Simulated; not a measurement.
Relaxation of TaS(NMe2)3 (C6H18N3STa) with RKS PBE-D4/def2-SVP.

```sh
$ dft run in.yaml --threads 2 --pin off --events-out ev --progress --plain --max-ram 32768MiB --backend cuda --devices 0, --max-vram 18GiB
```

```yaml
crystal:
  periodic: [false, false, false]
  atoms:
    - {symbol: Ta, position_ang: [0.137170, 0.208260, 0.611950]}
    - {symbol: S, position_ang: [-0.002320, -0.063510, 2.843250]}
    - {symbol: N, position_ang: [2.015560, -0.131370, 0.088060]}
    - {symbol: C, position_ang: [2.519610, 0.200050, -1.222950]}
    - {symbol: C, position_ang: [3.086770, -0.614770, 0.932830]}
    - {symbol: H, position_ang: [3.253880, 1.017870, -1.178490]}
    - {symbol: H, position_ang: [1.697440, 0.506100, -1.872910]}
    - {symbol: H, position_ang: [3.018150, -0.664090, -1.683260]}
    - {symbol: H, position_ang: [2.699700, -0.826650, 1.929100]}
    - {symbol: H, position_ang: [3.523640, -1.534710, 0.522240]}
    - {symbol: H, position_ang: [3.890110, 0.130770, 1.013940]}
    - {symbol: N, position_ang: [-1.129560, 1.665140, 0.140870]}
    - {symbol: C, position_ang: [-1.286890, 2.104400, -1.225310]}
    - {symbol: C, position_ang: [-1.863470, 2.529920, 1.039780]}
    - {symbol: H, position_ang: [-2.349260, 2.173000, -1.494250]}
    - {symbol: H, position_ang: [-0.812330, 1.389730, -1.900490]}
    - {symbol: H, position_ang: [-0.840230, 3.096620, -1.388610]}
    - {symbol: H, position_ang: [-1.736170, 2.182050, 2.064510]}
    - {symbol: H, position_ang: [-1.507460, 3.567910, 0.968590]}
    - {symbol: H, position_ang: [-2.934450, 2.526720, 0.798350]}
    - {symbol: N, position_ang: [-0.869400, -1.391620, -0.186160]}
    - {symbol: C, position_ang: [-2.268680, -1.564410, 0.126010]}
    - {symbol: C, position_ang: [-0.211800, -2.665700, -0.354030]}
    - {symbol: H, position_ang: [-2.755880, -2.212470, -0.611750]}
    - {symbol: H, position_ang: [-2.765260, -0.593080, 0.119430]}
    - {symbol: H, position_ang: [-2.399310, -2.019290, 1.120680]}
    - {symbol: H, position_ang: [0.809300, -2.508370, -0.703670]}
    - {symbol: H, position_ang: [-0.179730, -3.226340, 0.593930]}
    - {symbol: H, position_ang: [-0.739120, -3.282170, -1.091640]}
basis:
  gaussian: {orbitals: def2-SVP}
hamiltonian: {xc: pbe, dispersion: d4}
scf: {lower_state_search: "off"}
output: {orbitals: {seedname: orbitals}}
relax: {f_tol: 0.03, max_steps: 70}
```

Run time 1.8 min (2 threads of AMD EPYC 7R13 on a shared host and a share (18 GiB) of an NVIDIA H100 80GB HBM3), peak host memory 0.93 GiB.

Positions (Å) and forces (eV/Å) at steps 1, 2, 3, 4, 5, 6, 7, 8, 9 of 22:

```xyz
29
step=1 energy=-23347.3375 eV
Ta    0.137    0.208    0.612   -1.201   -1.570    1.743
S    -0.002   -0.064    2.843    0.068    0.134   -1.063
N     2.016   -0.131    0.088    0.421    0.265   -0.360
C     2.520    0.200   -1.223   -0.192    0.038    0.166
C     3.087   -0.615    0.933   -0.321    0.004    0.170
H     3.254    1.018   -1.178    0.328    0.385   -0.054
H     1.697    0.506   -1.873   -0.399    0.224   -0.540
H     3.018   -0.664   -1.683    0.198   -0.416   -0.297
H     2.700   -0.827    1.929   -0.088   -0.125    0.533
H     3.524   -1.535    0.522    0.237   -0.465   -0.221
H     3.890    0.131    1.014    0.406    0.342    0.053
N    -1.130    1.665    0.141    0.137    0.493   -0.244
C    -1.287    2.104   -1.225    0.214   -0.135    0.200
C    -1.863    2.530    1.040    0.207   -0.252    0.158
H    -2.349    2.173   -1.494   -0.531   -0.019   -0.201
H    -0.812    1.390   -1.900    0.249   -0.349   -0.565
H    -0.840    3.097   -1.389    0.183    0.452   -0.161
H    -1.736    2.182    2.065    0.006   -0.076    0.543
H    -1.507    3.568    0.969    0.126    0.515   -0.011
H    -2.934    2.527    0.798   -0.562    0.008   -0.141
N    -0.869   -1.392   -0.186    0.630    0.819    0.222
C    -2.269   -1.564    0.126    0.302    0.281    0.066
C    -0.212   -2.666   -0.354    0.087    0.348    0.127
H    -2.756   -2.212   -0.612   -0.291   -0.348   -0.432
H    -2.765   -0.593    0.119   -0.395    0.461    0.066
H    -2.399   -2.019    1.121   -0.188   -0.204    0.448
H     0.809   -2.508   -0.704    0.581   -0.076   -0.153
H    -0.180   -3.226    0.594    0.069   -0.376    0.370
H    -0.739   -3.282   -1.092   -0.281   -0.358   -0.420
29
step=2 energy=-23347.6439 eV
Ta    0.084    0.130    0.780    0.222    0.500   -1.285
S    -0.048   -0.127    2.942   -0.045   -0.082    0.742
N     1.982   -0.066    0.112   -0.344    0.002    0.116
C     2.398    0.278   -1.242   -0.124   -0.035    0.187
C     3.084   -0.596    0.906   -0.106    0.079   -0.036
H     3.165    1.084   -1.243    0.042    0.093   -0.008
H     1.541    0.620   -1.854   -0.052    0.051   -0.027
H     2.847   -0.599   -1.758    0.003   -0.084   -0.041
H     2.742   -0.840    1.926   -0.015   -0.025    0.095
H     3.498   -1.517    0.441    0.059   -0.111   -0.038
H     3.911    0.141    0.980    0.138    0.084    0.022
N    -1.033    1.710    0.173    0.200   -0.296    0.147
C    -1.159    2.064   -1.235    0.026   -0.095    0.220
C    -1.839    2.569    1.032    0.110   -0.080   -0.071
H    -2.227    2.064   -1.550   -0.084   -0.032   -0.037
H    -0.629    1.336   -1.881    0.065   -0.034   -0.056
H    -0.758    3.081   -1.448    0.064    0.046   -0.021
H    -1.755    2.249    2.084    0.007   -0.013    0.096
H    -1.516    3.630    0.959    0.021    0.140   -0.010
H    -2.910    2.528    0.734   -0.125    0.010   -0.007
N    -0.845   -1.431   -0.070   -0.094   -0.152   -0.045
C    -2.282   -1.575    0.129    0.104   -0.175    0.154
C    -0.189   -2.707   -0.313   -0.071   -0.037    0.094
H    -2.745   -2.147   -0.711    0.019    0.063    0.013
H    -2.762   -0.581    0.177   -0.104    0.093    0.018
H    -2.517   -2.118    1.082   -0.028    0.055   -0.132
H     0.873   -2.552   -0.583    0.051   -0.031    0.006
H    -0.228   -3.378    0.585    0.017    0.036   -0.116
H    -0.685   -3.251   -1.154    0.041    0.029    0.021
29
step=3 energy=-23347.6849 eV
Ta    0.076    0.120    0.761    0.038    0.060   -0.166
S    -0.057   -0.135    2.948    0.007    0.018    0.098
N     1.969   -0.061    0.123   -0.084    0.015    0.044
C     2.363    0.298   -1.232   -0.002   -0.035    0.070
C     3.086   -0.569    0.915   -0.030    0.020   -0.034
H     3.130    1.108   -1.238   -0.009    0.015   -0.008
H     1.495    0.650   -1.828    0.013    0.006    0.017
H     2.803   -0.577   -1.768   -0.019    0.009   -0.011
H     2.755   -0.811    1.942   -0.012    0.008   -0.007
H     3.511   -1.492    0.455    0.010   -0.007   -0.002
H     3.910    0.179    0.978    0.012    0.016   -0.006
N    -1.018    1.704    0.182    0.055   -0.047    0.045
C    -1.136    2.033   -1.232   -0.031    0.004    0.094
C    -1.806    2.590    1.033    0.033   -0.025   -0.048
H    -2.204    2.025   -1.558    0.011   -0.019   -0.018
H    -0.597    1.296   -1.864    0.001    0.004    0.001
H    -0.729    3.047   -1.461    0.015   -0.015   -0.010
H    -1.708    2.296    2.094    0.015   -0.005   -0.019
H    -1.479    3.652    0.930    0.004    0.003   -0.016
H    -2.887    2.550    0.754   -0.005    0.009    0.010
N    -0.855   -1.454   -0.066   -0.050   -0.088   -0.020
C    -2.294   -1.591    0.128    0.054   -0.095    0.029
C    -0.197   -2.726   -0.324   -0.067   -0.012    0.020
H    -2.759   -2.125   -0.737    0.012    0.056    0.038
H    -2.774   -0.595    0.211   -0.009   -0.009    0.011
H    -2.543   -2.168    1.056    0.019    0.047   -0.087
H     0.873   -2.572   -0.569   -0.020   -0.009    0.015
H    -0.252   -3.420    0.554   -0.002    0.050   -0.066
H    -0.676   -3.250   -1.188    0.041    0.026    0.026
29
step=4 energy=-23347.6907 eV
Ta    0.081    0.112    0.809   -0.007    0.067    0.090
S     0.012   -0.056    3.015   -0.010    0.021   -0.042
N     1.960   -0.047    0.141    0.037   -0.052    0.023
C     2.326    0.304   -1.219   -0.017    0.070   -0.130
C     3.098   -0.535    0.913   -0.063    0.019    0.047
H     3.091    1.116   -1.251    0.019   -0.016    0.028
H     1.451    0.662   -1.801   -0.023   -0.004    0.033
H     2.745   -0.570   -1.772    0.016   -0.017    0.031
H     2.782   -0.767    1.948    0.049    0.010   -0.001
H     3.524   -1.461    0.458   -0.004   -0.004   -0.012
H     3.916    0.223    0.950   -0.006    0.004    0.011
N    -1.006    1.683    0.204   -0.030   -0.010    0.038
C    -1.131    1.953   -1.217    0.118   -0.074   -0.140
C    -1.777    2.603    1.027    0.025   -0.006    0.099
H    -2.193    1.936   -1.557   -0.044   -0.010    0.053
H    -0.595    1.178   -1.810   -0.038    0.050   -0.020
H    -0.707    2.946   -1.500   -0.003   -0.002    0.022
H    -1.664    2.331    2.094   -0.009    0.078   -0.006
H    -1.441    3.658    0.886    0.012   -0.001    0.009
H    -2.863    2.569    0.771    0.000   -0.024   -0.028
N    -0.862   -1.471    0.023   -0.058   -0.170   -0.303
C    -2.308   -1.590    0.111   -0.064    0.140    0.144
C    -0.211   -2.721   -0.335    0.118    0.038    0.165
H    -2.753   -1.964   -0.841    0.051   -0.022   -0.060
H    -2.766   -0.601    0.323    0.000   -0.039    0.005
H    -2.628   -2.284    0.925    0.024   -0.026    0.017
H     0.881   -2.569   -0.450   -0.033   -0.029   -0.002
H    -0.361   -3.502    0.451   -0.004   -0.022   -0.037
H    -0.601   -3.135   -1.294   -0.057    0.032   -0.031
29
step=5 energy=-23347.7050 eV
Ta    0.069    0.097    0.797   -0.015    0.020   -0.020
S    -0.042   -0.089    2.996   -0.008    0.009    0.067
N     1.955   -0.048    0.159    0.018   -0.025    0.035
C     2.325    0.321   -1.197    0.005    0.018   -0.016
C     3.087   -0.526    0.945    0.014    0.005   -0.012
H     3.093    1.129   -1.212    0.018    0.003    0.008
H     1.449    0.690   -1.768   -0.013   -0.009   -0.007
H     2.744   -0.550   -1.756    0.003    0.006    0.001
H     2.765   -0.763    1.976    0.017    0.008   -0.009
H     3.529   -1.445    0.492    0.002    0.002    0.001
H     3.897    0.241    0.993   -0.013   -0.004    0.006
N    -0.996    1.680    0.187    0.004   -0.018   -0.025
C    -1.169    1.933   -1.234    0.006   -0.002   -0.023
C    -1.721    2.632    1.017    0.001    0.029    0.015
H    -2.249    1.950   -1.512   -0.015    0.007    0.000
H    -0.695    1.141   -1.852    0.016   -0.011    0.034
H    -0.729    2.912   -1.542   -0.007    0.004   -0.004
H    -1.581    2.392    2.087    0.008    0.008    0.011
H    -1.370    3.676    0.840   -0.001    0.013   -0.009
H    -2.813    2.607    0.790   -0.008    0.010    0.004
N    -0.855   -1.482   -0.027   -0.008   -0.007    0.002
C    -2.296   -1.606    0.129   -0.017   -0.029   -0.025
C    -0.209   -2.733   -0.376   -0.015   -0.022   -0.038
H    -2.765   -1.978   -0.813   -0.018   -0.006   -0.002
H    -2.754   -0.623    0.364    0.005    0.001    0.011
H    -2.575   -2.312    0.948    0.019    0.005    0.002
H     0.881   -2.589   -0.509    0.006    0.004   -0.005
H    -0.356   -3.515    0.408   -0.005   -0.005    0.011
H    -0.620   -3.142   -1.330    0.003   -0.014   -0.013
29
step=6 energy=-23347.7093 eV
Ta    0.050    0.072    0.815   -0.057   -0.010    0.064
S    -0.080   -0.066    3.020    0.006   -0.017   -0.039
N     1.941   -0.053    0.192    0.049    0.000    0.048
C     2.304    0.342   -1.160    0.015    0.006   -0.009
C     3.084   -0.496    0.980    0.035   -0.006   -0.037
H     3.062    1.161   -1.161   -0.004   -0.006    0.003
H     1.421    0.708   -1.723    0.009   -0.019   -0.011
H     2.736   -0.516   -1.731   -0.005    0.023    0.003
H     2.771   -0.739    2.013   -0.002    0.002   -0.007
H     3.553   -1.405    0.530   -0.012    0.028    0.013
H     3.872    0.294    1.026   -0.032   -0.022    0.003
N    -0.985    1.667    0.188    0.000    0.070   -0.017
C    -1.205    1.861   -1.240   -0.052    0.042   -0.019
C    -1.636    2.691    1.003    0.012    0.040   -0.050
H    -2.299    1.906   -1.471    0.086    0.022   -0.012
H    -0.786    1.024   -1.844   -0.018    0.057    0.127
H    -0.741    2.811   -1.608   -0.063   -0.082    0.025
H    -1.451    2.512    2.081    0.014   -0.027   -0.118
H    -1.260    3.715    0.746   -0.055   -0.122    0.011
H    -2.742    2.687    0.832    0.081    0.033    0.015
N    -0.861   -1.507   -0.032    0.029   -0.015    0.116
C    -2.299   -1.641    0.143   -0.170   -0.044   -0.057
C    -0.219   -2.741   -0.448   -0.052   -0.093   -0.125
H    -2.789   -1.928   -0.827    0.040    0.040    0.214
H    -2.752   -0.677    0.477    0.080   -0.183   -0.057
H    -2.560   -2.423    0.906    0.034    0.153   -0.140
H     0.876   -2.599   -0.547   -0.046   -0.008   -0.008
H    -0.393   -3.574    0.282    0.018    0.111   -0.073
H    -0.614   -3.086   -1.440    0.059    0.026    0.136
29
step=7 energy=-23347.7178 eV
Ta    0.040    0.068    0.811   -0.021   -0.097    0.026
S    -0.096   -0.101    3.013   -0.009    0.022   -0.030
N     1.937   -0.054    0.202    0.003    0.005    0.021
C     2.310    0.352   -1.145    0.011   -0.001    0.020
C     3.078   -0.498    0.995    0.028   -0.008   -0.022
H     3.058    1.180   -1.134   -0.012   -0.004   -0.003
H     1.427    0.707   -1.716    0.012   -0.009   -0.009
H     2.759   -0.497   -1.714   -0.008    0.019    0.002
H     2.760   -0.752    2.023   -0.009    0.000   -0.008
H     3.556   -1.398    0.539   -0.009    0.022    0.009
H     3.859    0.298    1.054   -0.019   -0.013   -0.002
N    -0.983    1.671    0.179   -0.024    0.098   -0.010
C    -1.216    1.857   -1.247   -0.049    0.006    0.018
C    -1.614    2.709    0.990    0.026   -0.007   -0.049
H    -2.311    1.910   -1.470    0.077    0.010   -0.012
H    -0.807    1.011   -1.843   -0.015    0.036    0.072
H    -0.749    2.799   -1.626   -0.036   -0.044    0.009
H    -1.416    2.539    2.066    0.005   -0.020   -0.068
H    -1.230    3.725    0.718   -0.035   -0.076    0.007
H    -2.721    2.718    0.833    0.056    0.024    0.014
N    -0.869   -1.511   -0.042    0.019    0.045    0.080
C    -2.302   -1.662    0.163   -0.037   -0.060   -0.032
C    -0.223   -2.734   -0.480   -0.045   -0.059   -0.079
H    -2.810   -1.972   -0.786    0.026    0.028    0.105
H    -2.761   -0.702    0.489    0.040   -0.067   -0.019
H    -2.536   -2.429    0.944    0.012    0.073   -0.070
H     0.865   -2.577   -0.625   -0.041    0.004    0.001
H    -0.353   -3.565    0.259    0.011    0.055   -0.041
H    -0.653   -3.091   -1.451    0.043    0.015    0.071
29
step=8 energy=-23347.7286 eV
Ta    0.016    0.048    0.813   -0.017   -0.021    0.045
S    -0.156   -0.095    3.014    0.002    0.005   -0.039
N     1.923   -0.058    0.231    0.018    0.005   -0.041
C     2.308    0.381   -1.103    0.012   -0.014    0.029
C     3.062   -0.490    1.031    0.010    0.001    0.010
H     3.028    1.234   -1.066   -0.035   -0.021   -0.007
H     1.425    0.710   -1.690    0.022    0.003    0.003
H     2.799   -0.445   -1.674   -0.019    0.033    0.020
H     2.735   -0.772    2.050   -0.001    0.001   -0.017
H     3.567   -1.369    0.564   -0.011    0.021    0.011
H     3.823    0.322    1.118   -0.019   -0.021    0.001
N    -0.970    1.669    0.164   -0.052    0.098   -0.017
C    -1.240    1.815   -1.261    0.004   -0.008    0.059
C    -1.540    2.755    0.959    0.047   -0.062   -0.067
H    -2.338    1.888   -1.459    0.029    0.004   -0.007
H    -0.865    0.937   -1.830   -0.018    0.032    0.013
H    -0.761    2.731   -1.685   -0.019   -0.031    0.006
H    -1.311    2.609    2.032    0.000   -0.011   -0.035
H    -1.130    3.745    0.642   -0.025   -0.046    0.008
H    -2.650    2.800    0.839    0.048    0.009    0.000
N    -0.885   -1.529   -0.049   -0.001   -0.044    0.022
C    -2.307   -1.713    0.218    0.084   -0.048   -0.007
C    -0.238   -2.722   -0.571   -0.026    0.003    0.011
H    -2.854   -2.011   -0.709    0.017    0.009    0.013
H    -2.767   -0.771    0.585    0.020    0.005    0.006
H    -2.491   -2.497    0.992    0.004    0.017   -0.024
H     0.838   -2.535   -0.778   -0.105    0.013    0.027
H    -0.302   -3.578    0.149    0.005    0.060   -0.073
H    -0.718   -3.057   -1.524    0.026    0.009    0.048
29
step=9 energy=-23347.7349 eV
Ta   -0.010    0.029    0.827   -0.009   -0.060   -0.045
S    -0.206   -0.098    3.026   -0.005    0.030    0.020
N     1.904   -0.063    0.269    0.027    0.049   -0.074
C     2.302    0.419   -1.048    0.008   -0.033    0.038
C     3.039   -0.482    1.080    0.014   -0.010    0.023
H     2.988    1.298   -0.977   -0.039   -0.036   -0.003
H     1.419    0.727   -1.647    0.017    0.008    0.003
H     2.835   -0.375   -1.626   -0.024    0.036    0.034
H     2.700   -0.797    2.085    0.012    0.002   -0.025
H     3.579   -1.334    0.602   -0.016    0.027    0.020
H     3.775    0.351    1.203   -0.026   -0.032    0.000
N    -0.953    1.660    0.134   -0.070    0.135   -0.007
C    -1.274    1.753   -1.288    0.023    0.015    0.079
C    -1.443    2.803    0.907    0.050   -0.098   -0.140
H    -2.375    1.860   -1.449    0.064    0.011   -0.005
H    -0.952    0.837   -1.832   -0.027    0.093    0.064
H    -0.775    2.633   -1.768   -0.058   -0.082    0.035
H    -1.179    2.689    1.976    0.003   -0.017   -0.058
H    -1.001    3.761    0.533   -0.059   -0.091    0.032
H    -2.556    2.893    0.831    0.090    0.009   -0.011
N    -0.899   -1.552   -0.033    0.050   -0.205   -0.088
C    -2.305   -1.776    0.301    0.074   -0.020    0.000
C    -0.261   -2.696   -0.684   -0.157    0.101    0.129
H    -2.899   -2.018   -0.617    0.046    0.006    0.092
H    -2.758   -0.865    0.756    0.098   -0.115   -0.051
H    -2.435   -2.613    1.035    0.003    0.086   -0.099
H     0.795   -2.471   -0.943   -0.095    0.041    0.054
H    -0.262   -3.603   -0.022   -0.025    0.136   -0.127
H    -0.793   -2.970   -1.631    0.032    0.012    0.111
```

In the def2 sets Ta takes a core potential; there is no spin–orbit coupling. The relaxation made no stability test and no search for a lower SCF solution.
